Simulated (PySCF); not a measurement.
Ranking problems on computed properties.

All species are isolated and taken at one optimised geometry, non-relativistic unless stated. Electronic properties by PySCF.

Dipoles, sizes and rotational constants follow the conformer. The torsions of the flexible species, by atom-mapped SMILES:
- `[CH3:1][CH2:2][P@:3](=[O:4])([OH:5])[C:6]([CH3:7])([CH3:8])[CH3:9]`: C1–C2–P3–O4 50°, C2–P3–C6–C7 -69°, H–O5–P3–C2 126°
- `[CH3:1][C:2]([CH3:3])([CH3:4])/[C:5](=[CH:6]\[F:7])[C:8](=[O:9])[Cl:10]`: C1–C2–C5–C6 104°, C2–C5–C8–O9 33°
- `[NH2:1][PH2:2]`: H–N1–P2–H -65°, H–N1–P2–H 27°
- `[CH3:1][CH:2]([CH3:3])[C:4]1([O:5][C:6]([F:7])([F:8])[F:9])[CH2:10][CH2:11]1`: C1–C2–C4–O5 63°, C2–C4–O5–C6 -118°, C4–O5–C6–F7 42°
- `[CH:1]1[CH2:2][C@@H:3]2[C@H:4]1[C@@H:5]2[CH:6]1[CH2:7][CH2:8]1`: C4–C5–C6–C7 -166°
- `[CH:1]1[CH2:2][CH:3]=[CH:4][C@@H:5]1[CH:6]1[CH2:7][CH2:8]1`: C4–C5–C6–C7 158°
- `[CH3:1][O:2][CH2:3][CH2:4][P@@H:5](=[O:6])[CH:7]([CH3:8])[CH3:9]`: C1–O2–C3–C4 -162°, O2–C3–C4–P5 45°, C3–C4–P5–O6 49°, C4–P5–C7–C8 178°
- `[CH2:1]=[CH:2][C@@H:3]([CH2:4][CH3:5])[C@H:6]([F:7])[C:8](=[O:9])[Cl:10]`: C1–C2–C3–C4 124°, C2–C3–C4–C5 -64°, C2–C3–C6–F7 -64°, C3–C6–C8–O9 -62°
- `[CH2:1]=[CH:2][C@:3]([F:4])([C:5](=[O:6])[Cl:7])[CH:8]([CH3:9])[CH3:10]`: C1–C2–C3–F4 3°, C2–C3–C5–O6 -67°, C2–C3–C8–C9 -59°

The conformers of `CCP1CCP(P)CC1`, `CC#CP1(=O)CCOCC1` and `C[C@@H]1CC[C@@](F)(C(=O)Cl)C1` aren't listed.

(1) Rank by smallest rotational constant, lowest first (GFN2-xTB).
A. `CC[P@](=O)(O)C(C)(C)C` (C6H15O2P)
B. `CC(C)C1(OC(F)(F)F)CC1` (C7H11F3O)
C. `NP` (H4NP)
D. `CC(C)(C)/C(=C\F)C(=O)Cl` (C7H10ClFO)
E. `[CH]1CC=C[C@@H]1C1CC1` (C8H11) [radical]
F. `C1(CC1)[C@H]1[C@H]2[CH]C[C@@H]12` (C8H11) [radical]

(2) Rank by HOMO energy, lowest first (PBE0/pcSseg-1 at GFN2-xTB geometries).
A. `FC(F)(OC1(CC1)C(C)C)F` (C7H11F3O)
B. `COCC[P@@H](=O)C(C)C` (C6H15O2P)
C. `CC(C)(C)/C(=C\F)C(=O)Cl` (C7H10ClFO)
D. `NP` (H4NP)
E. `CCP1CCP(P)CC1` (C6H15P3)

(3) Rank by dipole moment, highest first (PBE0/pcSseg-1 at GFN2-xTB geometries).
A. `CC(C)(C)/C(=C\F)C(=O)Cl` (C7H10ClFO)
B. `NP` (H4NP)
C. `C=C[C@@H](CC)[C@H](F)C(=O)Cl` (C7H10ClFO)
D. `C=C[C@](F)(C(=O)Cl)C(C)C` (C7H10ClFO)
E. `COCC[P@@H](=O)C(C)C` (C6H15O2P)

(4) Rank by HOMO–LUMO gap, lowest first (PBE0/pcSseg-1 at GFN2-xTB geometries).
A. `C[C@@H]1CC[C@@](F)(C(=O)Cl)C1` (C7H10ClFO)
B. `PN` (H4NP)
C. `C=C[C@](F)(C(=O)Cl)C(C)C` (C7H10ClFO)
D. `C(#CP1(CCOCC1)=O)C` (C7H11O2P)
E. `CC(C)C1(OC(F)(F)F)CC1` (C7H11F3O)
F. `CCP1CCP(P)CC1` (C6H15P3)
G. `CC(C)(C)/C(=C\F)C(=O)Cl` (C7H10ClFO)
H. `[P@@](=O)(O)(C(C)(C)C)CC` (C6H15O2P)

(5) Give the two extremes of that set in kcal/mol.

Results:

(1) D (0.668 GHz), B (0.758 GHz), A (0.993 GHz), E (1.165 GHz), F (1.383 GHz), C (13.559 GHz).

(2) A (-8.34 eV), C (-8.04 eV), D (-7.37 eV), B (-7.22 eV), E (-6.31 eV).

(3) E (3.00 D), D (2.60 D), C (2.42 D), A (2.14 D), B (1.77 D).

(4) G (6.19 eV), F (6.54 eV), C (6.66 eV), A (7.27 eV), D (7.40 eV), B (7.82 eV), H (8.52 eV), E (9.46 eV).

(5) `CC(C)(C)/C(=C\F)C(=O)Cl`: 143 kcal/mol; `CC(C)C1(OC(F)(F)F)CC1`: 218 kcal/mol.

Cost: 12 timed runs behind this (inputs of 6 to 24 atoms) took 1.9 s to 3.1 min of wall time each (median 63 s), on one thread of various AMD EPYC, Arm Neoverse and Intel Xeon processors (where recorded). Some hosts were shared with other jobs, which can slow a run.
